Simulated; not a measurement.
Reactions of `[SiH3][O][Mg][Cl]`.

Program: an electronic-structure code. Geometries: PBE0-D4/def2-TZVP. ΔE: electronic, gas phase. CCSD(T)/CBS adds triple-zeta CCSD(T) − MP2 to the extrapolated MP2 energy (def2 sets, frozen cores). Functionals use def2-TZVPP. Elements past krypton have def2 core potentials. For In, Mg, V outer-core shells are correlated without core-valence functions, which leaves a few kJ/mol of doubt a bond. Scalar relativity is left out up to krypton. Each species was taken in one conformer, which may not be the lowest.

| reaction | B2PLYP (eV) | CCSD/CBS(def2) (eV) | ωB97X-V (eV) | PBE0-D4 (eV) | CCSD(T)/CBS(def2) (eV) |
| --- | --- | --- | --- | --- | --- |
| `[SiH3][O][Mg][Cl]` + `CCB(O)S` → `CCB(S)O[SiH3]` + `[OH][Mg][Cl]` | 0.37 | 0.37 | 0.34 | 0.35 | 0.36 |
| `[SiH3][O][Mg][Cl]` + `[SiH3][O][In]([SH])[O][SiH3]` → `[SH][Mg][Cl]` + `[SiH3][O][In]([O][SiH3])[O][SiH3]` | 0.84 | 0.84 | 0.80 | 0.82 | 0.83 |
| `[SiH3][O][Mg][Cl]` + `C=C[SiH2]O[SiH3]` → `[SiH3][O][Mg][O][SiH3]` + `C=C[SiH2]Cl` | 0.58 | 0.55 | 0.62 | 0.59 | 0.53 |
| `[SiH3][O][Mg][Cl]` + `C[O][V](=[O])([OH])[F]` → `C[O][Mg][O][SiH3]` + `[O]=[V]([OH])([F])[Cl]` | 0.79 | 0.85 | 0.90 | 0.87 | 0.85 |

Largest T1 diagnostic: 0.032, for `[O]=[V]([OH])([F])[Cl]`, so its coupled-cluster energy is less sure.

Wall-clock times of runs on species here: PBE0-D4/def2-TZVP vibrational analysis (11 runs), 8.5 s to 3.6 min each. They ran on 2 to 4 threads of various AMD EPYC and Arm Neoverse processors (where recorded), plus one NVIDIA H100 GPU for 2 of the runs. Some shared hosts and GPUs; development build.
